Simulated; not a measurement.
The numbers below are computed, except where a source is named.
Am XXII, 74 electrons, occupied as [Xe] 4f14 5d6 (the NIST ground configuration). Code: a radial shooting solver on a logarithmic mesh with Libxc functionals. Model: non-relativistic Kohn-Sham, LB94 model potential, spin-polarised, spherical densities, point nucleus; open shells are filled with parallel spins first (spin-orbit coupling, left out, can overturn this in heavy ions); relativity is left out, which matters for an element this heavy.

Radial electron density D(r) = 4 pi r^2 rho(r):

```
   r/bohr * D(r) (the largest magnitude, 178, reaches the edge; | marks zero)
  0.00229 |       *
 0.002624 |         *
 0.002982 |           *
 0.003417 |              *
 0.003914 |                 *
 0.004449 |                    *
 0.005097 |                       *
 0.005839 |                          *
 0.006637 |                             *
 0.007604 |                                *
 0.008711 |                                   *
 0.009901 |                                    *
  0.01134 |                                     *
    0.013 |                                     *
  0.01477 |                                    *
  0.01692 |                                   *
  0.01939 |                                   *
  0.02204 |                                   *
  0.02525 |                                     *
  0.02892 |                                        *
  0.03287 |                                            *
  0.03766 |                                                 *
   0.0428 |                                                     *
  0.04904 |                                                      *
  0.05618 |                                                     *
  0.06386 |                                                  *
  0.07316 |                                               *
  0.08382 |                                              *
  0.09526 |                                                *
   0.1091 |                                                   *
    0.125 |                                                     *
   0.1421 |                                                  *
   0.1628 |                                           *
   0.1865 |                                     *
    0.212 |                                  *
   0.2429 |                                    *
   0.2783 |                                       *
   0.3163 |                                      *
   0.3624 |                               *
   0.4151 |                      *
   0.4718 |               *
   0.5406 |           *
   0.6144 |          *
   0.7039 |         *
   0.8064 |       *
   0.9166 |    *
     1.05 | *
    1.203 |*
    1.367 *
    1.567 *
    1.795 *
     2.04 *
    2.337 *
```

D(r) has 4 maxima, at r = 0.0120, 0.0490, 0.122, 0.290 bohr, and minima at 0.0202, 0.0805, 0.214 bohr, inside which lie 1.90, 11.39, 31.10 electrons.

Timing: the run behind this took 0.23 s (wall time) on one thread (processor not recorded).
